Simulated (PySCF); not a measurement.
**Substituent chemical shifts**

Parent skeleton `[CH3:1][O:2][CH2:3][SiH:4]([CH3:5])[SiH3:6]`; one hydrogen on atom 1 is replaced by X. Hydrogens on one atom are averaged.

- PBE0/pcSseg-1 with gauge-including orbitals
- geometry: GFN2-xTB
- code: PySCF 2.14
- a single conformation, fast rotation and ring inversion assumed for equivalent nuclei, in vacuum, non-relativistic

δ = σ(ref) − σ, references computed at the same level: ¹³C (186.93 ppm) and ²⁹Si (349.16 ppm) and ¹H (31.72 ppm) vs TMS; H2O for ¹⁷O (336.08 ppm).

Question: Order these by the shift of C3, most shielded first.
A. X = N=CH2
B. X = CH3
C. X = F

Answer: A (61.0 ppm), C (62.6 ppm), B (65.2 ppm).

Question: Order these by the shift of H(C1), most shielded first.
A. X = CH3
B. X = C2H5
C. X = N=CH2

Answer: B (3.37 ppm), A (3.51 ppm), C (5.54 ppm).

Question: Order these by the shift of C1, most shielded first.
A. X = N=CH2
B. X = F
C. X = C2H5
D. X = CH3

Answer: D (75.2 ppm), C (82.8 ppm), A (93.6 ppm), B (109.6 ppm).

Experimental scales use liquid or dissolved standards, which lie at an offset from isolated H2O (liquid H2O: subtract about 36 ppm).

Timing: 4 timed runs behind this (PBE0/pcSseg-1 NMR shielding; inputs of 18 to 24 atoms) took 56 s to 1.8 min of wall time each, on one thread of Arm Neoverse N1. The hosts were shared, so the times are rough.
